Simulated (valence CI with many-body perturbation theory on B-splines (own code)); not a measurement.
**Questions on Cf⁹²⁺**

Computed by relativistic CI+MBPT: four valence electrons over a frozen Dirac-Fock core [He], radial functions for each j: 11 s, 11 p, 10 d, 8 f, 5 g, 2 h, with the one-electron correlation potential Σ1 (screened to all orders), the two-electron term Σ2, the three-electron term Σ3, Breit, model QED; selected single and double excitations, second order for the rest, scaled by the run's own slope (own B-spline code, finite nucleus).

No measured spectrum was set against this ion. As an estimate, large intervals hold to a few tenths of a per cent, small ones and those within an open d or f shell to about a per cent. Among the levels kept, up to 990 cm⁻¹ of a level comes from second order outside the variational space, and about a tenth of that is noise between levels of different J, which matters for small intervals.

Levels are named by their leading jj configuration (3d3/2^4 stands for four electrons in 3d with j = 3/2), which in mixed levels can hold well under half, so a name can repeat and another be missing.

Rates and lifetimes use the calculated energies. Strong lines usually hold to 10 to 20 %, long lifetimes can be off by a factor of two.

What is the ground level?

(2s^2 2p1/2^2) J=0, composition 67 % 2s²2p² ³P + 33 % 2s²2p² ¹S.

Where does the other parity begin?

At (2s 2p1/2^2 2p3/2) J=2, 5972 eV.

Name the longest-lived excited levels whose lifetime is computed, and their main decay.

(2s^2 2p1/2 2p3/2) J=2 at 5494 eV lives 57.8 ps, mostly by E2 to (2s^2 2p1/2^2) J=0; (2s 2p1/2^2 2p3/2) J=2 at 5972 eV lives 13.9 ps, mostly by E1 to (2s^2 2p1/2 2p3/2) J=1.

How well does LS coupling describe the low levels?

Among the lowest 20 levels the leading LS term, summed over configurations, holds 69 % on average. For single configurations the figures are 69 % in LS and 100 % in jj coupling. Terms mix most in the J = 1 level at 6104 eV, where the leading one holds 32 %.

Among levels below 30599 eV, which E1 lines absorb most strongly from the ground level?

to (2s^2 2p1/2 3d3/2) J=1 at 0.05435 nm, f = 0.920; to (2s 2p1/2^2 2p3/2) J=1 at 0.2031 nm, f = 0.459; to (2s 2p1/2^2 3p1/2) J=1 at 0.05763 nm, f = 0.284.

What is the ionisation energy?

36468 eV; NIST lists 36500 ± 400 eV (theoretical).

Cost: the run behind this took 94 s on one thread of Arm Neoverse V1. The host was shared, so the time is rough.
